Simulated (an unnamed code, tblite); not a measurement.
Forces on GaMe2(PH2) (C₂H₈GaP) at its PBE0-D4/def2-SVP geometry. The state is a singlet with charge 0.

The xTB rows come from tblite.

GFN1-xTB (tblite), largest force 1.23 eV/Å:

```xyz
12
positions Å, forces eV/Å
Ga   -0.086   -0.090   -0.088   -0.634    0.077   -1.047
C     1.865   -0.360   -0.195    0.841   -0.123    0.056
H     2.318    0.313   -0.940    0.104   -0.148    0.188
H     2.073   -1.391   -0.525    0.124    0.169    0.084
H     2.364   -0.204    0.773    0.141   -0.069   -0.283
C    -1.027    0.094    1.634   -0.274    0.064    0.818
H    -0.617    0.947    2.199   -0.228   -0.147    0.057
H    -0.856   -0.807    2.246   -0.161    0.194    0.039
H    -2.111    0.238    1.521    0.165   -0.018    0.202
P    -1.322   -0.205   -2.059   -0.040    0.296   -0.141
H    -2.186    0.884   -1.733    0.357   -0.210   -0.218
H    -0.416    0.581   -2.834   -0.394   -0.085    0.244
```

GFN2-xTB (tblite), largest force 0.92 eV/Å:

```
Ga -0.417 0.145 -0.647
C 0.882 -0.157 -0.025
H 0.055 -0.129 0.150
H 0.084 0.186 0.068
H 0.013 -0.045 -0.230
C -0.291 0.083 0.868
H -0.167 -0.154 -0.013
H -0.120 0.198 -0.025
H 0.133 -0.027 0.107
P -0.280 0.414 -0.568
H 0.481 -0.329 -0.108
H -0.375 -0.186 0.424
```

PBE-D4/def2-TZVP (unnamed code), largest force 0.27 eV/Å:

```
Ga -0.037 0.059 -0.063
C 0.258 -0.045 -0.019
H -0.033 -0.036 0.039
H -0.004 0.047 0.014
H -0.039 -0.007 -0.046
C -0.129 0.009 0.232
H -0.013 -0.042 -0.035
H -0.008 0.045 -0.024
H 0.063 -0.009 -0.007
P -0.073 -0.098 -0.095
H 0.010 0.038 0.004
H 0.005 0.039 0.002
```

Wall-clock times with 12 atoms in the input: PBE-D4/def2-TZVP single point in the unnamed code, 2 s on 4 threads, on Arm Neoverse V2. Time covers all that its run computed. The hosts were shared, and the unnamed code was a development build.
